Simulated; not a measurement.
Isolated molecules relaxed with PBE0-D4/def2-TZVP; ΔE leaves out vibrations. CCSD(T)/CBS is the MP2 limit (def2-TZVPP, def2-QZVPP) plus CCSD(T) − MP2 in def2-TZVPP, frozen cores. DFT in def2-TZVPP. B3LYP here is the variant with VWN-RPA as its local correlation; programs differ in this. For Ge, Mg outer-core shells are correlated without core-valence functions, which leaves a few kJ/mol of doubt a bond. Scalar relativity is left out up to krypton. Each species was taken in one conformer, which may not be the lowest.

`[SH][Mg][SH]` + `C[O][GeH]([NH2])[Cl]` → `[NH2][Mg][SH]` + `C[O][GeH]([SH])[Cl]`  (redistribution)

```json
{"level": "PBE-D4", "ΔE (kcal/mol)": "7.5", "difference from CCSD(T)/CBS": "-1.6"}
{"level": "r2SCAN-D4", "ΔE (kcal/mol)": "8.8", "difference from CCSD(T)/CBS": "-0.3"}
{"level": "PBE0-D4", "ΔE (kcal/mol)": "9.0", "difference from CCSD(T)/CBS": "-0.1"}
{"level": "B3LYP-D4", "ΔE (kcal/mol)": "7.9", "difference from CCSD(T)/CBS": "-1.2"}
{"level": "ωB97X-V", "ΔE (kcal/mol)": "9.3", "difference from CCSD(T)/CBS": "0.2"}
{"level": "ωB97M-V", "ΔE (kcal/mol)": "8.8", "difference from CCSD(T)/CBS": "-0.3"}
{"level": "B2PLYP", "ΔE (kcal/mol)": "8.9", "difference from CCSD(T)/CBS": "-0.2"}
{"level": "PBE", "ΔE (kcal/mol)": "8.1", "difference from CCSD(T)/CBS": "-1.0"}
{"level": "r2SCAN", "ΔE (kcal/mol)": "8.9", "difference from CCSD(T)/CBS": "-0.2"}
{"level": "PBE0", "ΔE (kcal/mol)": "9.6", "difference from CCSD(T)/CBS": "0.5"}
{"level": "B3LYP", "ΔE (kcal/mol)": "8.9", "difference from CCSD(T)/CBS": "-0.2"}
{"level": "HF/def2-TZVPP", "ΔE (kcal/mol)": "13.5", "difference from CCSD(T)/CBS": "4.4"}
{"level": "MP2/def2-TZVPP", "ΔE (kcal/mol)": "8.6", "difference from CCSD(T)/CBS": "-0.5"}
{"level": "SCS-MP2/def2-TZVPP", "ΔE (kcal/mol)": "9.0", "difference from CCSD(T)/CBS": "-0.1"}
{"level": "CCSD/def2-TZVPP", "ΔE (kcal/mol)": "10.0", "difference from CCSD(T)/CBS": "0.9"}
{"level": "CCSD(T)/def2-TZVPP", "ΔE (kcal/mol)": "9.4", "difference from CCSD(T)/CBS": "0.3"}
{"level": "HF/def2-QZVPP", "ΔE (kcal/mol)": "13.4", "difference from CCSD(T)/CBS": "4.3"}
{"level": "MP2/def2-QZVPP", "ΔE (kcal/mol)": "8.4", "difference from CCSD(T)/CBS": "-0.7"}
{"level": "SCS-MP2/def2-QZVPP", "ΔE (kcal/mol)": "8.9", "difference from CCSD(T)/CBS": "-0.2"}
{"level": "HF/CBS(def2)", "ΔE (kcal/mol)": "13.4", "difference from CCSD(T)/CBS": "4.3"}
{"level": "MP2/CBS(def2)", "ΔE (kcal/mol)": "8.3", "difference from CCSD(T)/CBS": "-0.8"}
{"level": "CCSD/CBS(def2)", "ΔE (kcal/mol)": "9.7", "difference from CCSD(T)/CBS": "0.6"}
{"level": "CCSD(T)/CBS", "ΔE (kcal/mol)": "9.1", "difference from CCSD(T)/CBS": "0"}
```

Largest T1 diagnostic among the species: 0.011.

From PBE to PBE0 (25 % exact exchange), in def2-TZVPP and without D4, ΔE moves by +1.5 kcal/mol. In def2-TZVPP, CCSD(T) changes the Hartree–Fock value by −4.1 kcal/mol (the triples alone add −0.5 kcal/mol) and MP2 changes it by −4.9 kcal/mol. The D4 term adds −1.0 kcal/mol with B3LYP and −0.5 kcal/mol with PBE0; it sums over pairs of atoms, weighted by their polarisabilities, and B3LYP, whose exchange is more repulsive, gets the larger term.

CCSD(T)/CBS has its own doubt, a few kJ/mol and more with outer-core shells, so smaller differences from it don't rank the levels.

Wall times of runs on species here (5 to 11 atoms): PBE-D4/def2-TZVPP single point (4 runs), 0.95 to 4.1 s each on 2 to 4 threads; B97M-V/def2-TZVPP single point (2 runs), 3.5 to 4.1 s each on 2 to 4 threads; B3LYP-D4/def2-TZVPP single point (4 runs), 1.6 to 9.5 s each on 2 to 4 threads; wB97X-V/def2-TZVPP single point (4 runs), 3 to 14 s each on 2 to 4 threads; PBE0-D4/def2-TZVP vibrational analysis (2 runs), 21 to 32 s each on 2 to 4 threads; CCSD(T)/def2-QZVPP single point, 2.1 min on 4 threads. They ran on AMD EPYC 7R13 or Arm Neoverse V1. The hosts were shared, and the program was a development build.
